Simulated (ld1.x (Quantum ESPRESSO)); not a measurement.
# Transferability test, TM potential for Ac

actinium (Ac), norm-conserving Troullier–Martins (Kleinman–Bylander form), made with ld1.x (Quantum ESPRESSO) 7.5 (LDA (PZ), scalar-relativistic). Core [Xe] 4f14 5d10, reference 6s2 6p6 6d1 7s2 7p0. Waves: 6s (bound): rc 1.90 bohr; 6p (bound): rc 2.35 bohr; 5f channel at 0.1 Ry: rc 3.55 bohr; 6d (bound): rc 3.85 bohr. Local part: the d channel. Core correction: none.

Occupied shells without a wave of their own: 7s. They enter only through the test configuration that unscreens the potential.

Energies are relative to the spin-unpolarised reference configuration 6s2 6p6 6d1 7s2 7p0; without spin polarisation the order of configurations can differ from experiment. Spin-polarised rows fill each open shell by Hund’s rule, majority spin first.

```json
{"valence configuration": "6s2 6p6 6d1 7s1 7p0", "charge": "+1", "ΔE all-electron (eV)": "6.459", "error AE − PS (meV)": "-1208"}
{"valence configuration": "6s2 6p6 6d1 7s0 7p0", "charge": "+2", "ΔE all-electron (eV)": "17.986", "error AE − PS (meV)": "-3337"}
{"valence configuration": "6s2 6p6 6d0 7s0 7p0", "charge": "+3", "ΔE all-electron (eV)": "35.249", "error AE − PS (meV)": "-4566"}
{"valence configuration": "6s2 6p6 6d2 7s0 7p0", "charge": "+1", "ΔE all-electron (eV)": "7.828", "error AE − PS (meV)": "-2365"}
{"valence configuration": "6s1 6p6 6d1 7s2 7p0", "charge": "+1", "ΔE all-electron (eV)": "45.773", "error AE − PS (meV)": "+449"}
{"valence configuration": "6s2 6p6 6d1 7s2 7p0 (spin-polarised)", "charge": "0", "ΔE all-electron (eV)": "-0.084", "error AE − PS (meV)": "+1.1"}
{"valence configuration": "6s2 6p6 6d1 7s1 7p0 (spin-polarised)", "charge": "+1", "ΔE all-electron (eV)": "6.032", "error AE − PS (meV)": "-1161"}
```

(1) What are ΔE and the potential's error for 6s2 6p6 6d2 7s1 7p0?

(2) What are ΔE and the potential's error for 6s2 6p6 6d1 7s1.5 7p0?

The potential misses its own reference levels by up to 0.9 eV.

## Answers

(1) ΔE = 1.776 eV all-electron; the error (AE − PS) is -875 meV.

(2) ΔE = 2.624 eV all-electron; the error (AE − PS) is -519 meV.

These tests converged, but a pseudo level misses the all-electron one widely, so the file describes the atom poorly there or has found another state: 6s2 6p6 6d1 7s0 7p0: empty 7s by 2.8 eV; 6s2 6p6 6d0 7s0 7p0: empty 7s by 4.0 eV (a node warning on the way); 6s2 6p6 6d2 7s1 7p0: 7s by 1.1 eV. The 7s level has no wave, so the channel is fitted at the deeper level alone: the likely source of the large errors.

Cost: the run behind this needed 3 s on one thread (processor not recorded).
